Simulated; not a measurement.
All-electron atom: Hg+ in [Xe] 4f14 5d10 6s1. Calculated with a radial shooting solver on a logarithmic mesh with Libxc functionals: scalar-relativistic Kohn-Sham, OLYP, spin-polarised, spherical densities, point nucleus; open shells are filled with parallel spins first (spin-orbit coupling, left out, can overturn this in heavy ions).

Normalised radial functions P(r) = r R(r), r in bohr:

```
   r/bohr * 5p up, o 5d up, + 6s down (the largest magnitude, 1.15, reaches the edge; | marks zero, & curves that meet)
 0.001145                             &+
 0.001551                             &+
 0.002103                             &+
  0.00285                             &+
 0.003831                             o&
 0.005192                             o*+
 0.007037                             o*+
 0.009537                             o &
  0.01282                             o+ *
  0.01738                             &    *
  0.02355                            +|o    *
  0.03192                           + | o    *
  0.04291                          +  |  o   *
  0.05816                           + |   &
  0.07882                           * +     o
   0.1068                     *       |  +   o
   0.1436                   *         |   +o
   0.1946                           *o|+
   0.2638                     o   +   |         *
   0.3575                   o    +    |             *
   0.4807                        o    |+ *
   0.6514             *               |      o+
   0.8829  *                          |     +           o
    1.197      *                  +   |                    o
    1.609                +*           |                 o
     2.18            +            *   |          o
    2.955                +           *|    o
    4.005                     +       * o
    5.384                          +  &
    7.297                            +&
```

5p up: eigenvalue -75.763 eV, 3 radial nodes at r = 0.0716, 0.207, 0.505 bohr, <r> = 1.04 bohr, 90 % of the charge inside 1.51 bohr. 5d up: eigenvalue -18.996 eV, 2 radial nodes at r = 0.189, 0.547 bohr, <r> = 1.47 bohr, 90 % of the charge inside 2.27 bohr. 6s down (empty): eigenvalue -14.011 eV, 5 radial nodes at r = 0.0194, 0.0780, 0.201, 0.455, 1.07 bohr, <r> = 2.58 bohr, 90 % of the charge inside 3.85 bohr.

The run behind this needed 0.31 s of wall time on one thread (processor not recorded).
